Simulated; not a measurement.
Po68+, configuration [Ne] 3s2 3p4. Method: Dirac Kohn-Sham, BLYP, spin-unpolarised, spherical densities, finite nucleus; open shells fill j = l - 1/2 first; Fermi nuclear charge, rms radius 5.5628 fm; computed with a radial shooting solver on a logarithmic mesh with Libxc functionals.

Unscreened Slater integrals over Kohn-Sham orbitals (hartree). Large and small components are both included. Empty in this configuration: 3d3/2.

F0(3p3/2,3p3/2): 5.6168
F2(3p3/2,3p3/2): 2.7793
F0(3p3/2,3p1/2): 5.8561
G2(3p3/2,3p1/2): 2.7647
F0(3p3/2,3s1/2): 5.6635
G1(3p3/2,3s1/2): 3.6418
F0(3p3/2,2p3/2): 7.4304
F2(3p3/2,2p3/2): 1.9802
G0(3p3/2,2p3/2): 0.80036
G2(3p3/2,2p3/2): 0.87908
F0(3p3/2,3d3/2): 5.9793
F2(3p3/2,3d3/2): 2.7897
G1(3p3/2,3d3/2): 2.7650
G3(3p3/2,3d3/2): 1.8884
F0(3p1/2,3p1/2): 6.1461
F0(3p1/2,3s1/2): 5.9106
G1(3p1/2,3s1/2): 3.6173
F0(3p1/2,2p3/2): 7.9981
G2(3p1/2,2p3/2): 0.88410
F0(3p1/2,3d3/2): 6.2932
G1(3p1/2,3d3/2): 3.3144
F0(3s1/2,3s1/2): 5.7260
F0(3s1/2,2p3/2): 7.4578
G1(3s1/2,2p3/2): 0.77391
F0(3s1/2,3d3/2): 6.0489
G2(3s1/2,3d3/2): 2.3092
F0(2p3/2,2p3/2): 14.862
F2(2p3/2,2p3/2): 7.0703
F0(2p3/2,3d3/2): 8.3088
F2(2p3/2,3d3/2): 2.7598
G1(2p3/2,3d3/2): 2.5259
G3(2p3/2,3d3/2): 1.4597
F0(3d3/2,3d3/2): 6.6181
F2(3d3/2,3d3/2): 3.4093

The calculation behind this took 0.05 s on one thread (processor not recorded).
